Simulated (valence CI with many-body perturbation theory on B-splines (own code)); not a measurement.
# Missing levels of Md70+

Method: relativistic CI+MBPT: three valence electrons over a frozen Dirac-Fock core [Ar] 3d10, radial functions for each j: 11 s, 11 p, 9 d, 7 f, 5 g, 2 h, 1 i, with the one-electron correlation potential Σ1, the two-electron term Σ2, the three-electron term Σ3, Breit, model QED; selected CI, second order for the rest (own B-spline code, finite nucleus).

The last digits are not significant, and no measured levels were compared; by estimate large intervals hold to a few tenths of a per cent, small ones and those within an open d or f shell to about a per cent.

| Level | E (Ry) |
| --- | --- |
| (4s^2 4p1/2) J=1/2 | 0.000 |
| (4s 4p1/2^2) J=1/2 | ? |
| (4s^2 4p3/2) J=3/2 | 38.923 |
| (4s 4p1/2 4p3/2) J=3/2 [a] | 50.215 |
| (4s 4p1/2 4p3/2) J=5/2 | 51.238 |
| (4s 4p1/2 4p3/2) J=3/2 [b] | 52.535 |
| (4s 4p1/2 4p3/2) J=1/2 | 52.740 |
| (4s^2 4d3/2) J=3/2 | 58.315 |
| (4p1/2^2 4p3/2) J=3/2 | 65.417 |
| (4s^2 4d5/2) J=5/2 | 65.720 |
| (4s 4p1/2 4d3/2) J=3/2 [a] | 68.617 |
| (4s 4p1/2 4d3/2) J=5/2 | 69.601 |
| (4s 4p1/2 4d3/2) J=1/2 | ? |
| (4s 4p1/2 4d3/2) J=3/2 [b] | ? |
| (4s 4p1/2 4d5/2) J=5/2 [a] | ? |
| (4s 4p1/2 4d5/2) J=7/2 | 77.946 |
| (4s 4p1/2 4d5/2) J=5/2 [b] | 78.613 |
| (4s 4p1/2 4d5/2) J=3/2 | 78.788 |
| (4p1/2^2 4d3/2) J=3/2 | ? |
| (4s^2 4f5/2) J=5/2 | ? |

Levels are named by their leading jj configuration (3d3/2^4 stands for four electrons in 3d with j = 3/2), which in mixed levels can hold well under half, so a name can repeat and another be missing. Letters in brackets count levels of one name in rising energy.

Task: The levels stand in rising order. What does the calculation give for the missing energies?

Result: (4s 4p1/2^2) J=1/2 12.963; (4s 4p1/2 4d3/2) J=1/2 71.089; (4s 4p1/2 4d3/2) J=3/2 [b] 71.394; (4s 4p1/2 4d5/2) J=5/2 [a] 77.147; (4p1/2^2 4d3/2) J=3/2 83.449; (4s^2 4f5/2) J=5/2 85.296.

Cost: the calculation behind this took 98 s of wall time on one thread of Arm Neoverse V2. The host was shared with other jobs, which can slow a run.
